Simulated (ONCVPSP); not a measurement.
**How hard is this lutetium (Lu) ONCV potential?**

- Element: lutetium
- Generator: ONCVPSP 4.0.1
- Type: optimised norm-conserving Vanderbilt (ONCV)
- Functional: revPBE
- Relativity: scalar-relativistic
- Frozen core: [Kr] 4d10 4f14
- Valence charge: 11
- Reference configuration: 5s2 5p6 5d1 6s2
- Partial waves: 5s+6s: rc 1.50 bohr, ncon 4, nbas 8, qcut 7.3 1/bohr, 2 projectors; 5p: rc 1.55 bohr, ncon 4, nbas 8, qcut 6.4 1/bohr, 3 projectors, debl 0.3 Ha; 5d: rc 2.70 bohr, ncon 5, nbas 10, qcut 6.9 1/bohr, 2 projectors, debl 2.8 Ha
- Local potential: polynomial inside 1.35 bohr (lpopt 5, dvloc0 0 Ha)
- Core correction: polynomial model core, fcfact 0.25

In the p channel the program set the typed energies aside and used -1.164, 0.250, 0.550 Ha.

Problem. For each optimised wave give the share of its norm inside rc, the residual kinetic energy above qcut (Ha) and the cutoffs (Ha) for errors of 10, 1, 0.1 and 0.01 mHa per electron.

Solution.

```csv
wave,norm inside rc,residual KE,10 mHa,1 mHa,0.1 mHa,0.01 mHa
5s,0.814,4.9e-05,17.4,21.7,25.6,67.7
6s,0.036,1.2e-05,12.9,18.8,23.1,27.3
5p,0.676,4.8e-04,11.2,18.6,66.0,87.2
p projector 2,0.082,1.9e-04,6.3,16.6,23.0,53.5
p projector 3,0.042,1.3e-04,5.8,15.4,21.3,40.3
5d,0.538,1.0e-09,7.5,10.7,13.4,15.9
d projector 2,0.202,6.7e-08,10.5,13.4,16.3,19.0
```

The occupied waves need 22 Ha and 66 Ha for 1 and 0.1 mHa. 2 of 4 tests not solved or not reliable.

Run time: the ONCVPSP run behind this needed 5.4 s of wall time on one thread (processor not recorded).
